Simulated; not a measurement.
One change: `C#C[SiH](F)OC` becomes `CO[SiH](C)F`.

PBE0-D4/def2-TZVP geometries, multiplicity 1. Each molecule was computed in one conformer, which needn't be the lowest.

```
                               property  `C#C[SiH](F)OC`
    LUMO energy (B3LYP/def2-TZVPP) / eV            -0.62
    HOMO energy (B3LYP/def2-TZVPP) / eV            -8.32
  LUMO energy (ωB97M-V/def2-TZVPP) / eV             1.61
  HOMO–LUMO gap (B3LYP/def2-TZVPP) / eV             7.70
    HOMO–LUMO gap (PBE/def2-TZVPP) / eV             5.79
HOMO–LUMO gap (ωB97M-V/def2-TZVPP) / eV            12.50
```

Task: What does the change do to each property? (Estimate.)

Result: Computed: 
```tsv
property	`CO[SiH](C)F`	shift
LUMO energy (B3LYP/def2-TZVPP) / eV	0.90	1.52
HOMO energy (B3LYP/def2-TZVPP) / eV	-8.29	0.03
LUMO energy (ωB97M-V/def2-TZVPP) / eV	2.66	1.05
HOMO–LUMO gap (B3LYP/def2-TZVPP) / eV	9.19	1.49
HOMO–LUMO gap (PBE/def2-TZVPP) / eV	7.32	1.53
HOMO–LUMO gap (ωB97M-V/def2-TZVPP) / eV	13.56	1.06
```

With PBE0 the HOMO rises by 0.06 eV and the LUMO rises by 1.62 eV, so the gap widens by about 1.56 eV. PBE moves the HOMO by 0.21 eV and ωB97M-V by -0.01 eV. The zero-point energy changes by 44.7 kJ/mol with +3 modes.

B3LYP here is the variant with VWN-RPA as its local correlation; programs differ in this.

Positive LUMOs are unbound, so they and the gaps depend on the basis.

Wall-clock times of runs on species here (11 to 12 atoms): PBE0-D4/def2-TZVPP single point (2 runs), 3.5 to 4.8 s each; B97M-V/def2-TZVPP single point (2 runs), 11 to 12 s each; PBE0-D4/def2-TZVP relaxation (2 runs), 36 to 39 s each; PBE0-D4/def2-TZVP vibrational analysis (2 runs), 2.8 to 3.2 min each. They ran on 4 threads of Arm Neoverse V1. The hosts were shared, so the times are rough. The program was a development build.
